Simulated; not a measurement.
Consider the cleavage of the B–Ga bond: `[BH2][Ga]([OH])[F]` + `C=C(S)Cl` → `BSC(=C)Cl` + `[OH][GaH][F]`.

Calculated with an electronic-structure code (gas phase, PBE0-D4/def2-TZVP geometries, no zero-point term in ΔE). CCSD(T)/CBS adds triple-zeta CCSD(T) − MP2 to the extrapolated MP2 energy (def2 sets, frozen cores). Functionals use def2-TZVPP. For Ga outer-core shells are correlated without core-valence functions, which leaves a few kJ/mol of doubt a bond. Scalar relativity is left out up to krypton. One conformer a species, not always the lowest.

`[BH2][Ga]([OH])[F]`:

```xyz
7

B    -0.523    1.176    0.932
Ga   -0.015   -0.444   -0.253
O     1.513   -0.713   -1.125
F    -1.140   -1.783   -0.509
H    -1.064    2.130    0.464
H    -0.292    1.173    2.103
H     1.522   -1.540   -1.613
```

`C=C(S)Cl`:

```xyz
7

C    -0.078   -1.100    0.336
C     0.197    0.118   -0.111
S    -0.471    1.561    0.624
Cl    1.336    0.362   -1.391
H    -0.826   -1.238    1.106
H     0.440   -1.967   -0.051
H    -0.598    2.263   -0.514
```

`BSC(=C)Cl`:

Z-matrix (Å, degrees):
```
B
S 1 1.754
H 1 1.192 2 112.8
H 1 1.186 2 123.4 3 -180.0
C 2 1.768 1 109.9 3 180.0
Cl 5 1.717 2 119.9 1 0.9
C 5 1.327 2 119.0 1 -179.2
H 7 1.083 5 120.0 2 0.1
H 7 1.082 5 121.2 2 -179.9
```

`[OH][GaH][F]`:

```xyz
5

O    -0.114   -1.275   -0.259
Ga    0.065    0.424    0.208
F     0.457    0.574    1.903
H    -0.330   -1.412   -1.184
H    -0.079    1.689   -0.667
```

| level | ΔE (kJ/mol) |
| --- | --- |
| LDA (SPW92) | -119.8 |
| PBE0-D4 | -104.3 |
| PBE-QIDH | -105.0 |
| PBE0 | -102.3 |
| r2SCANh | -107.1 |
| CCSD/def2-TZVPP | -95.5 |
| CCSD(T)/def2-TZVPP | -100.9 |
| CCSD/CBS(def2) | -92.5 |

Problem. What does CCSD(T)/CBS give? (Best estimate.)

Solution. The calculation gave: -97.9 kJ/mol. The listed levels differ from it by -21.9, -6.4, -7.1, -4.4, -9.2, 2.4, -3.0, 5.4 kJ/mol.

Largest T1 diagnostic among the species: 0.015.

In def2-TZVPP, CCSD(T) changes the Hartree–Fock value by −14.9 kJ/mol (the triples alone add −5.3 kJ/mol) and MP2 changes it by −22.1 kJ/mol. The D4 term adds −3.9 kJ/mol with B3LYP and −2.0 kJ/mol with PBE0; it sums over pairs of atoms, weighted by their polarisabilities, and B3LYP, whose exchange is more repulsive, gets the larger term.

B3LYP here is the variant with VWN-RPA as its local correlation; programs differ in this.

CCSD(T)/CBS has its own doubt, a few kJ/mol and more with outer-core shells, so smaller differences from it don't rank the levels.

Wall-clock times of runs on species here (5 to 9 atoms): PBE0-D4/def2-TZVPP single point (4 runs), 2.2 to 3.4 s each; PBE0-D4/def2-TZVP relaxation (4 runs), 18 to 38 s each; CCSD(T)/def2-TZVPP single point (4 runs), 23 to 85 s each; PBE0-D4/def2-TZVP vibrational analysis (4 runs), 46 to 99 s each. They ran on 2 to 4 threads of various Arm Neoverse and Intel Xeon processors (where recorded). Some hosts were shared, so the times are rough. The program was a development build.
